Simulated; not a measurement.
SiB8. Charge 0, multiplicity 1. Geometry B3LYP-D4/def2-SVP, basis def2-TZVP.

```xyz
9

Si    2.489   -1.441   -1.239
B     0.960   -0.371   -0.225
B    -3.081    0.699    0.054
B     1.535    0.499    1.124
B    -0.020    0.637    0.859
B    -2.186   -0.157   -0.844
B    -0.643   -0.312   -0.608
B     2.569   -0.320    0.312
B    -1.623    0.766    0.567
```

```
run  HOMO (eV)  LUMO (eV)
  A      -5.99      -5.13
  B      -5.98      -4.86
  C      -8.45      -2.30
  D      -5.84      -4.93
  E      -6.26      -4.57
  F      -6.62      -4.21
```

HSE06 is defined as in plane-wave codes, on full-range PBE exchange. Another isomer (singlet) lies 0.28 eV lower at PBE0-D4/def2-TZVP; other spin states weren't run for this one.

Problem. The runs used HSE06, LDA (SPW92), PBE, PBE0, r2SCAN, ωB97X-V. Estimate which is which.

Solution. A LDA (SPW92) (0 % exact exchange); B r2SCAN (0 % exact exchange); C ωB97X-V (range-separated); D PBE (0 % exact exchange); E HSE06 (range-separated); F PBE0 (25 % exact exchange). Exact exchange lowers occupied and raises empty levels; among semilocal functionals meta-GGAs tend to open the gap a little, and such runs are hard to tell apart. The gap grows from 0.86 eV (LDA (SPW92)) to 6.14 eV (ωB97X-V). The restricted singlet is unstable towards broken spin symmetry in Hartree–Fock (as tested in another run); at LDA (SPW92)/def2-TZVP, r2SCAN-D4/def2-TZVP, ωB97X-V/def2-TZVP, PBE-D4/def2-TZVP and others this wasn't settled.

Timing: 6 timed runs behind this (inputs of 9 atoms) took 1.9 to 12 s of wall time each (median 5.1 s), on 4 threads of Intel Xeon Platinum 8223CL. Of these: PBE-D4/def2-TZVP single point, 3 s; PBE0-D4/def2-TZVP single point, 5.5 s; r2SCAN-D4/def2-TZVP single point, 6 s; wB97X-V/def2-TZVP single point, 12 s. The times give a sense of scale, and aren't a controlled comparison. The hosts were shared, so the times are rough. The program was a development build.
